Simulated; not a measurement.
Th, 90 electrons, occupied as [Hg] 6p5.5 6d2 7s2 7p0.5 (fractional occupations, a model configuration).

Calculated with a radial shooting solver on a logarithmic mesh with Libxc functionals: non-relativistic Kohn-Sham, PBEsol, spin-polarised, spherical densities, point nucleus; open shells are filled with parallel spins first (spin-orbit coupling, left out, can overturn this in heavy ions); relativity is left out, which matters for an element this heavy.

Energy parts (hartree):
| part | energy |
|---|---|
| total | -24358.1153 |
| kinetic | 24352.6312 |
| electron-nucleus | -57772.0919 |
| Hartree | 9475.7132 |
| exchange-correlation | -414.3680 |

Orbitals (lengths in bohr, moments of r in powers of bohr; <r^-3> diverges for s and p1/2; r(90%) holds 90 % of the orbital's charge):
\begin{tabular}{lrrrr}
orbital & occ. & eigenvalue (hartree) & <r^-3> & r(90%) \\ \hline
1s up & 1 & -3525.743 & - & 0.0299 \\
1s down & 1 & -3525.742 & - & 0.0299 \\
2s up & 1 & -608.5953 & - & 0.108 \\
2s down & 1 & -608.5934 & - & 0.108 \\
2p up & 3 & -588.3554 & 26250 & 0.0957 \\
2p down & 3 & -588.3536 & 26250 & 0.0957 \\
3s up & 1 & -152.2034 & - & 0.256 \\
3s down & 1 & -152.2022 & - & 0.256 \\
3p up & 3 & -142.3507 & 5909 & 0.248 \\
3p down & 3 & -142.3495 & 5909 & 0.248 \\
3d up & 5 & -123.9305 & 1072 & 0.223 \\
3d down & 5 & -123.9289 & 1072 & 0.223 \\
4s up & 1 & -37.93241 & - & 0.536 \\
4s down & 1 & -37.93051 & - & 0.536 \\
4p up & 3 & -33.43056 & 1504 & 0.542 \\
4p down & 3 & -33.42851 & 1504 & 0.542 \\
4d up & 5 & -25.04843 & 249.1 & 0.552 \\
4d down & 5 & -25.04610 & 249.1 & 0.552 \\
4f up & 7 & -13.48037 & 62.80 & 0.563 \\
4f down & 7 & -13.47796 & 62.80 & 0.563 \\
5s up & 1 & -8.38286 & - & 1.11 \\
5s down & 1 & -8.37709 & - & 1.11 \\
5p up & 3 & -6.67530 & 348.2 & 1.17 \\
5p down & 3 & -6.66961 & 348.1 & 1.17 \\
5d up & 5 & -3.71433 & 47.35 & 1.34 \\
5d down & 5 & -3.70781 & 47.39 & 1.33 \\
6s up & 1 & -1.41963 & - & 2.44 \\
6s down & 1 & -1.38133 & - & 2.42 \\
6p up & 3 & -0.93137 & 60.27 & 2.75 \\
6p down & 2.5 & -0.88700 & 61.71 & 2.74 \\
6d up & 2 & -0.23854 & 4.924 & 4.09 \\
6d down & 0 & -0.19094 & 4.786 & 4.25 \\
7s up & 1 & -0.16636 & - & 6.27 \\
7s down & 1 & -0.14023 & - & 6.53 \\
7p up & 0.5 & -0.07680 & 5.965 & 7.98 \\
7p down & 0 & -0.05915 & 4.997 & 8.45 \\
\end{tabular}

The highest occupied level is 7p up at -2.090 eV. The configuration is held as typed, so some empty levels lie below it. Spin moment in Bohr magnetons: 3. Summed over all electrons, <r^2> = 128.3 bohr^2, which gives a Langevin (diamagnetic) susceptibility term of -102 x 10^-6 cm^3/mol. The spin density at the nucleus is -0.364 e/bohr^3 (1s -0.059, 2s -0.026, 3s -0.027, 4s 0.000, 5s 0.130, 6s -1.704, 7s 1.324). The density falls to 0.001 e/bohr^3 at r = 5.76 bohr. The electron density at the nucleus is 5.255e+05 e/bohr^3.

Cost: the calculation behind this needed 0.29 s on one thread (processor not recorded).
